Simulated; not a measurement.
Results of a calculation; reference values are marked as such.
The mendelevium anion Md- inside a hard spherical wall (all orbitals vanish at R), configuration held at [Rn] 5f14 7s2 and not refilled when levels cross. Level of theory: scalar-relativistic Kohn-Sham, PBE, spin-polarised, spherical densities, point nucleus (a radial shooting solver on a logarithmic mesh with Libxc functionals). Eigenvalues in eV for spin up, with the zero of energy where the potential of the charges vanishes at infinity; a dash marks a level that is unbound or too diffuse for the functional's potential to be trusted. A positive occupied level is held by the wall or, in an anion where self-interaction has pushed it up, behind a barrier. The pressure on the wall is -dE/dV.

R (bohr),E (hartree),kinetic (hartree),e(6s),e(6p),e(7s),"e(7p, empty)","e(6d, empty)",e(5f),pressure (GPa)
15,-35654.0187,44093.639,-53.266,-17.238,0.831,-,-,3.548,0.0123
12,-35654.0130,44093.648,-52.672,-16.672,1.174,-,-,4.142,0.0538
8,-35653.9665,44093.834,-50.839,-14.878,2.681,5.868,6.846,5.949,1.12
7,-35653.9226,44093.997,-49.849,-13.922,3.718,7.704,8.184,6.928,2.92
5,-35653.6118,44095.122,-45.994,-10.342,9.237,17.191,13.464,10.800,32.2
4,-35652.9540,44097.703,-41.324,-6.104,18.288,31.742,20.053,15.679,172
2.5,-35644.7561,44130.140,-14.238,22.970,92.865,132.31,63.109,46.365,6440

Run times: 7 timed runs behind this needed 0.39 to 2.5 s of wall time each (median 0.47 s), on one thread (processor not recorded).
